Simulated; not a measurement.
Values are calculated unless marked as measured or tabulated.
Og, 118 electrons, occupied as [Rn] 5f14 6d10 7s2 7p6 (a chosen configuration; the ground configuration is not known).

Code: a radial shooting solver on a logarithmic mesh with Libxc functionals. Model: Dirac Kohn-Sham, BLYP, spin-unpolarised, spherical densities, finite nucleus; Fermi nuclear charge, rms radius 6.14 fm (estimated from 0.836 A^(1/3) + 0.57 fm).

Energy parts (eV):
| part | energy |
|---|---|
| total | -1492392.50 |
| kinetic | 2280982.71 |
| electron-nucleus | -4271553.88 |
| Hartree | 519610.35 |
| exchange-correlation | -21431.69 |

Orbitals (lengths in bohr, moments of r in powers of bohr):
| orbital | occ. | eigenvalue (eV) | <1/r> | <r^2> |
|---|---|---|---|---|
| 1s1/2 | 2 | -221567.7 | 214.9 | 0.0001158 |
| 2s1/2 | 2 | -46275.72 | 58.90 | 0.001625 |
| 2p1/2 | 2 | -45394.99 | 60.82 | 0.001007 |
| 2p3/2 | 4 | -30617.42 | 30.64 | 0.002154 |
| 3s1/2 | 2 | -12566.16 | 20.23 | 0.01091 |
| 3p1/2 | 2 | -12073.71 | 20.58 | 0.009368 |
| 3p3/2 | 4 | -8466.892 | 12.58 | 0.01536 |
| 3d3/2 | 4 | -7634.259 | 12.47 | 0.01116 |
| 3d5/2 | 6 | -7064.467 | 11.44 | 0.01265 |
| 4s1/2 | 2 | -3698.149 | 8.508 | 0.04907 |
| 4p1/2 | 2 | -3442.534 | 8.521 | 0.04699 |
| 4p3/2 | 4 | -2396.456 | 5.821 | 0.07066 |
| 4d3/2 | 4 | -1986.236 | 5.654 | 0.06640 |
| 4d5/2 | 6 | -1828.404 | 5.281 | 0.07289 |
| 4f5/2 | 6 | -1292.530 | 5.076 | 0.06124 |
| 4f7/2 | 8 | -1245.295 | 4.938 | 0.06404 |
| 5s1/2 | 2 | -1021.331 | 3.935 | 0.1862 |
| 5p1/2 | 2 | -901.5158 | 3.861 | 0.1903 |
| 5p3/2 | 4 | -589.9526 | 2.818 | 0.2804 |
| 5d3/2 | 4 | -412.2367 | 2.623 | 0.3086 |
| 5d5/2 | 6 | -370.0957 | 2.468 | 0.3383 |
| 6s1/2 | 2 | -217.9833 | 1.801 | 0.7229 |
| 6p1/2 | 2 | -170.8196 | 1.703 | 0.7971 |
| 5f5/2 | 6 | -156.7758 | 2.139 | 0.4237 |
| 5f7/2 | 8 | -146.9813 | 2.083 | 0.4435 |
| 6p3/2 | 4 | -96.3618 | 1.262 | 1.243 |
| 6d3/2 | 4 | -38.9596 | 1.038 | 1.803 |
| 6d5/2 | 6 | -32.0035 | 0.9671 | 2.048 |
| 7s1/2 | 2 | -26.8102 | 0.7319 | 3.657 |
| 7p1/2 | 2 | -14.4639 | 0.6266 | 4.947 |
| 7p3/2 | 4 | -5.3624 | 0.4224 | 10.29 |

The highest occupied level is 7p3/2 at -5.362 eV. The electron density at the nucleus is 6.104e+07 e/bohr^3.

Cost: the calculation behind this took 0.24 s (wall time) on one thread (processor not recorded).
